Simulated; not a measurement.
Calculated with an electronic-structure code (gas phase, PBE0-D4/def2-TZVP geometries, no zero-point term in ΔE). CBS: MP2 limit from def2 TZ/QZ plus the TZ coupled-cluster correction, frozen cores. One conformer a species, not always the lowest.

`CBN[SiH3]` + `N[SiH](N)N` → `CBN` + `N[SiH](N)N[SiH3]`  (redistribution)

```
           species  CCSD(T)/CBS(def2) energy (Eh)
       `CBN[SiH3]`                     -411.50704
      `N[SiH](N)N`                     -457.50726
             `CBN`                     -121.21267
`N[SiH](N)N[SiH3]`                     -747.80831
```

(1) Work out ΔE.

Largest T1 diagnostic among the species: 0.012.

Answers

(1) ΔE = (-121.21267) + (-747.80831) − (-411.50704) − (-457.50726) = -0.00668 Eh = -4.2 kcal/mol.

Wall times of runs on species here: PBE0-D4/def2-TZVP vibrational analysis (3 runs), 65 s to 2.7 min each. They ran on 2 to 4 threads of Arm Neoverse V1 or Arm Neoverse V2 (where recorded). Some shared hosts; development build.
